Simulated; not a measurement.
Reactions of H₅NOSn (`[NH2][SnH2][OH]`).

Program: an electronic-structure code. Geometries: PBE0-D4/def2-TZVP. ΔE: electronic, gas phase. CCSD(T)/CBS is the MP2 limit (def2-TZVPP, def2-QZVPP) plus CCSD(T) − MP2 in def2-TZVPP, frozen cores. This one scheme is used for every species. Elements past krypton have def2 core potentials. For Br, Sn outer-core shells are correlated without core-valence functions, which leaves a few kJ/mol of doubt a bond. Scalar relativity is left out up to krypton. One conformer a species, not always the lowest.

(1) Order these by ΔE at CCSD(T)/CBS, lowest first. (An estimate is asked.)
A. `[NH2][SnH2][OH]` + HBr → `[NH2][SnH2][Br]` + H₂O
B. `[NH2][SnH2][OH]` + H–F → `[OH][SnH2][F]` + NH₃
C. `[NH2][SnH2][OH]` + HCl → `[OH][SnH2][Cl]` + NH₃
D. `[NH2][SnH2][OH]` → H₂ + `[NH2][Sn][OH]`
E. `[NH2][SnH2][OH]` + `O[Si](O)(Cl)Cl` → `[OH][SnH2][OH]` + `N[Si](O)(Cl)Cl`
F. `[NH2][SnH2][OH]` + CH₃NH₂ → `C[NH][SnH2][OH]` + NH₃
G. `[NH2][SnH2][OH]` + H–F → `[NH2][SnH2][F]` + H₂O

Largest T1 diagnostic: 0.017, for `[NH2][Sn][OH]`.

## Answers

(1) C (-101.8 kJ/mol), A (-91.5 kJ/mol), B (-66.3 kJ/mol), G (-47.6 kJ/mol), D (-28.6 kJ/mol), F (-6.9 kJ/mol), E (+7.5 kJ/mol).

Wall-clock times of runs on species here (2 to 11 atoms): PBE0-D4/def2-TZVPP single point (17 runs), 0.05 to 4.6 s each; PBE0-D4/def2-TZVP vibrational analysis (14 runs), 0.15 s to 1.7 min each. They ran on 2 to 4 threads of various AMD EPYC, Arm Neoverse and Intel Xeon processors (where recorded). Some hosts were shared with other jobs. The program was a development build.
